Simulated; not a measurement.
Au XIII, 67 electrons, occupied as [Kr] 4d10 4f14 5s2 5p5.

All-electron calculation, scalar-relativistic Kohn-Sham, r2SCAN, spin-polarised, spherical densities, finite nucleus; open shells are filled with parallel spins first (spin-orbit coupling, left out, can overturn this in heavy ions); meta-GGA in the generalised Kohn-Sham scheme; Fermi nuclear charge, rms radius 5.4371 fm. Program: a radial shooting solver on a logarithmic mesh with Libxc functionals.

Energy parts (eV):
total: -516125.80
kinetic: 577348.80
electron-nucleus: -1268831.09
Hartree: 185007.69
exchange-correlation: -9651.20

Orbitals (lengths in bohr, moments of r in powers of bohr; r(max) is where P^2 peaks; r(90%) holds 90 % of the orbital's charge):
orbital	occ.	eigenvalue (eV)	r(max)	r(90%)	<r^2>	<1/r>
1s up	1	-81073.19	0.01042	0.0308	0.0003934	95.71
1s down	1	-81072.93	0.01042	0.0308	0.0003934	95.71
2s up	1	-14521.75	0.06015	0.110	0.005994	22.46
2s down	1	-14521.69	0.06015	0.110	0.005994	22.46
2p up	3	-12585.01	0.04981	0.105	0.005047	19.97
2p down	3	-12584.85	0.04981	0.105	0.005047	19.97
3s up	1	-3610.407	0.1695	0.269	0.03858	8.340
3s down	1	-3610.329	0.1695	0.269	0.03858	8.340
3p up	3	-3046.044	0.1688	0.277	0.03967	7.603
3p down	3	-3045.928	0.1688	0.277	0.03967	7.603
3d up	5	-2441.811	0.1377	0.260	0.03291	7.147
3d down	5	-2441.677	0.1377	0.260	0.03291	7.147
4s up	1	-964.4301	0.3825	0.582	0.1865	3.568
4s down	1	-964.1727	0.3825	0.582	0.1865	3.567
4p up	3	-778.3291	0.4023	0.627	0.2125	3.226
4p down	3	-778.0809	0.4023	0.626	0.2124	3.226
4d up	5	-553.5645	0.4097	0.680	0.2405	2.895
4d down	5	-553.2664	0.4098	0.679	0.2402	2.896
4f up	7	-303.8502	0.3749	0.777	0.2847	2.494
4f down	7	-303.4312	0.3748	0.774	0.2833	2.498
5s up	1	-322.0280	0.8310	1.24	0.8647	1.540
5s down	1	-319.8943	0.8301	1.24	0.8634	1.543
5p up	3	-266.7566	0.9126	1.37	1.051	1.372
5p down	2	-264.6372	0.9123	1.37	1.053	1.372

The highest occupied level is 5p down at -264.64 eV. Spin moment in Bohr magnetons: 1. The spin density at the nucleus is -4.701 e/bohr^3 (1s -3.996, 2s 1.660, 3s 3.025, 4s 3.905, 5s -9.295). The density falls to 0.001 e/bohr^3 at r = 2.11 bohr.

Run time: the run behind this took 0.18 s of wall time on one thread (processor not recorded).
